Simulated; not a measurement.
Harmonic frequencies (cm⁻¹) at PBE0-D4/def2-TZVP from the program: 41, 95, 131, 152, 350, 405, 416, 501, 515, 543, 585, 697, 785, 800, 838, 880, 923, 936, 941, 970, 1089, 1319, 2134, 2196, 2211, 2216, 2223, 2228, 3187, 3534.

Each molecule was computed in one conformer, which needn't be the lowest.

Task: Which molecule is it?
A. `NC#C[SiH2][SiH3]`
B. `OCB(F)[SiH2]Cl`
C. `BNC=C=C`
D. `N=C=C[SiH2][SiH3]`

Result: D.

Wall times of runs on species here: PBE0-D4/def2-TZVP vibrational analysis (4 runs), 99 s to 3.3 min each. They ran on 2 to 4 threads of various Arm Neoverse and Intel Xeon processors (where recorded). Some shared hosts; development build.
